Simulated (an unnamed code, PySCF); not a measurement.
In(H)2(Cl)(OMe2) (C2H8ClInO), SMILES COC.[Cl][InH2] (of its parts, which are bonded in the computed structure), neutral, multiplicity 1. Atoms are numbered in the order given.

```xyz
13

In    -0.5842    -0.7361     0.0000
H     -1.2259    -0.9453    -1.5820
H     -1.2259    -0.9453     1.5820
Cl     1.8253    -0.7961     0.0000
C      0.1427     2.1361     1.1822
O     -0.4357     1.6098     0.0000
C      0.1427     2.1361    -1.1822
H      0.0410     3.2336     1.1919
H     -0.4061     1.7126     2.0332
H      1.2054     1.8511     1.2535
H      1.2054     1.8511    -1.2535
H      0.0410     3.2336    -1.1919
H     -0.4061     1.7126    -2.0332
```
Charge 0, spin multiplicity 1.

The structure is a stationary point at PBE0-D3(BJ)/def2-SVP. The def2 effective core potentials stand for the cores of In; spin–orbit coupling is left out.

Two levels are set side by side: PBE-D3(BJ)/def2-SVP (unnamed code) and PBE0-D3(BJ)/def2-SVP (unnamed code). Each level has its own optimised geometry; the coordinates shown are those of the second. Frequencies come from the Hessian of PySCF at each geometry. Differences are taken from unrounded values.

```json
[
 {"quantity": "mean bond length (Å)", "PBE0-D3(BJ)": "1.470"},
 {"quantity": "bond In1–Cl4 (Å)", "PBE0-D3(BJ)": "2.410"},
 {"quantity": "bond In1–O6 (Å)", "PBE0-D3(BJ)": "2.351"},
 {"quantity": "bond C5–O6 (Å)", "PBE0-D3(BJ)": "1.417"},
 {"quantity": "bond O6–C7 (Å)", "PBE0-D3(BJ)": "1.417"},
 {"quantity": "bond In1–H2 (Å)", "PBE0-D3(BJ)": "1.720"},
 {"quantity": "bond In1–H3 (Å)", "PBE0-D3(BJ)": "1.720"},
 {"quantity": "bond C5–H8 (Å)", "PBE0-D3(BJ)": "1.102"},
 {"quantity": "bond C5–H9 (Å)", "PBE0-D3(BJ)": "1.098"},
 {"quantity": "bond C5–H10 (Å)", "PBE0-D3(BJ)": "1.103"},
 {"quantity": "bond C7–H11 (Å)", "PBE0-D3(BJ)": "1.103"},
 {"quantity": "bond C7–H12 (Å)", "PBE0-D3(BJ)": "1.102"},
 {"quantity": "bond C7–H13 (Å)", "PBE0-D3(BJ)": "1.098"},
 {"quantity": "highest harmonic wavenumber (cm⁻¹)", "PBE0-D3(BJ)": "3189"},
 {"quantity": "mean harmonic wavenumber (cm⁻¹)", "PBE0-D3(BJ)": "1273"},
 {"quantity": "zero-point energy (kcal/mol)", "PBE0-D3(BJ)": "60.07"}
]
```

Problem. What does PBE-D3(BJ) give, and how far is it from PBE0-D3(BJ)? (The exact figures need the calculation; the answer reports its results.)

Solution. 
```json
[
 {"quantity": "mean bond length (Å)", "PBE-D3(BJ)": "1.484", "PBE-D3(BJ) minus PBE0-D3(BJ)": "0.014"},
 {"quantity": "bond In1–Cl4 (Å)", "PBE-D3(BJ)": "2.430", "PBE-D3(BJ) minus PBE0-D3(BJ)": "0.020"},
 {"quantity": "bond In1–O6 (Å)", "PBE-D3(BJ)": "2.389", "PBE-D3(BJ) minus PBE0-D3(BJ)": "0.038"},
 {"quantity": "bond C5–O6 (Å)", "PBE-D3(BJ)": "1.433", "PBE-D3(BJ) minus PBE0-D3(BJ)": "0.016"},
 {"quantity": "bond O6–C7 (Å)", "PBE-D3(BJ)": "1.433", "PBE-D3(BJ) minus PBE0-D3(BJ)": "0.016"},
 {"quantity": "bond In1–H2 (Å)", "PBE-D3(BJ)": "1.732", "PBE-D3(BJ) minus PBE0-D3(BJ)": "0.012"},
 {"quantity": "bond In1–H3 (Å)", "PBE-D3(BJ)": "1.732", "PBE-D3(BJ) minus PBE0-D3(BJ)": "0.012"},
 {"quantity": "bond C5–H8 (Å)", "PBE-D3(BJ)": "1.111", "PBE-D3(BJ) minus PBE0-D3(BJ)": "0.009"},
 {"quantity": "bond C5–H9 (Å)", "PBE-D3(BJ)": "1.106", "PBE-D3(BJ) minus PBE0-D3(BJ)": "0.008"},
 {"quantity": "bond C5–H10 (Å)", "PBE-D3(BJ)": "1.112", "PBE-D3(BJ) minus PBE0-D3(BJ)": "0.009"},
 {"quantity": "bond C7–H11 (Å)", "PBE-D3(BJ)": "1.112", "PBE-D3(BJ) minus PBE0-D3(BJ)": "0.009"},
 {"quantity": "bond C7–H12 (Å)", "PBE-D3(BJ)": "1.111", "PBE-D3(BJ) minus PBE0-D3(BJ)": "0.009"},
 {"quantity": "bond C7–H13 (Å)", "PBE-D3(BJ)": "1.106", "PBE-D3(BJ) minus PBE0-D3(BJ)": "0.008"},
 {"quantity": "highest harmonic wavenumber (cm⁻¹)", "PBE-D3(BJ)": "3094", "PBE-D3(BJ) minus PBE0-D3(BJ)": "-94"},
 {"quantity": "mean harmonic wavenumber (cm⁻¹)", "PBE-D3(BJ)": "1229", "PBE-D3(BJ) minus PBE0-D3(BJ)": "-45"},
 {"quantity": "zero-point energy (kcal/mol)", "PBE-D3(BJ)": "57.96", "PBE-D3(BJ) minus PBE0-D3(BJ)": "-2.11"}
]
```

Exact exchange shortens and stiffens bonds; PBE has none. Differences between two approximate levels are no errors against the true value.
